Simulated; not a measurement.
Reaction (ligand exchange at a Ge–N bond): `S=C=[N][GeH3]` + `CCN` → `CC[NH][GeH3]` + `N=C=S`

Computed with an electronic-structure code on PBE0-D4/def2-TZVP structures; ΔE is electronic, products minus reactants. CCSD(T)/CBS is the MP2 limit (def2-TZVPP, def2-QZVPP) plus CCSD(T) − MP2 in def2-TZVPP, frozen cores. This one scheme is used for every species. For Ge outer-core shells are correlated without core-valence functions, which leaves a few kJ/mol of doubt a bond. Scalar relativity is left out up to krypton. Each species was taken in one conformer, which may not be the lowest.

`S=C=[N][GeH3]`:

```xyz
7

S     1.287    3.123    0.181
C     0.824    1.631   -0.009
N     0.506    0.500   -0.177
Ge   -0.479   -1.035   -0.024
H    -1.939   -0.664   -0.305
H     0.080   -2.002   -1.069
H    -0.279   -1.553    1.403
```

`CCN`:

Cartesian coordinates in Å:
```
C -0.379 -0.440 -0.902
C -0.359 0.036 0.543
N 0.877 0.660 0.985
H -1.339 -0.897 -1.160
H 0.403 -1.184 -1.079
H -0.209 0.393 -1.590
H -0.566 -0.806 1.210
H -1.171 0.752 0.705
H 1.090 1.466 0.409
H 1.653 0.017 0.879
```

`CC[NH][GeH3]`:

Cartesian coordinates in Å:
```
C 1.976 -0.394 0.025
C 0.480 -0.598 -0.104
N -0.237 0.659 0.028
Ge -2.068 0.607 0.180
H 2.349 0.257 -0.772
H 2.509 -1.345 -0.048
H 2.218 0.073 0.982
H 0.137 -1.266 0.694
H 0.265 -1.118 -1.052
H 0.082 1.335 -0.654
H -2.560 2.061 0.225
H -2.391 -0.135 1.487
H -2.759 -0.137 -0.990
```

`N=C=S`:

```xyz
4

N     0.374    0.665   -0.330
C    -0.066   -0.401   -0.009
S    -0.561   -1.853    0.294
H     0.253    1.589    0.045
```

| species | CCSD(T)/CBS(def2) energy (Eh) |
| --- | --- |
| `S=C=[N][GeH3]` | -2568.43840 |
| `CCN` | -135.01652 |
| `CC[NH][GeH3]` | -2212.32878 |
| `N=C=S` | -491.10712 |

**Question.** Work out ΔE.

**Answer.** ΔE = (-2212.32878) + (-491.10712) − (-2568.43840) − (-135.01652) = 0.01902 Eh = +49.9 kJ/mol.

Largest T1 diagnostic among the species: 0.019.

Leaving LDA and LC-ωPBE aside and taking each functional with its dispersion term where it has one, the values, not all of them listed here, spread over 15.2 kJ/mol, from revPBE-D4 to BHLYP-D4. LDA lies −7.0 kJ/mol from PBE without D4. From BLYP to BHLYP (50 % exact exchange), in def2-TZVPP and without D4, ΔE moves by +11.1 kJ/mol.

Wall times of runs on species here (4 to 13 atoms): revPBE-D4/def2-TZVPP single point (4 runs), 0.9 to 4.8 s each on 2 threads; BHLYP-D4/def2-TZVPP single point (4 runs), 1.1 to 4.9 s each on 2 threads; CCSD(T)/def2-TZVPP single point (4 runs), 6 to 19 s each on 2 threads, plus one NVIDIA H100 GPU for 2 of the runs; PBE0-D4/def2-TZVP vibrational analysis (4 runs), 20 s to 2.2 min each on 2 threads, plus one NVIDIA H100 GPU for one of the runs. The processor was AMD EPYC 7R13 (where recorded). Some hosts and some GPUs were shared, so the times are rough. The program was a development build.
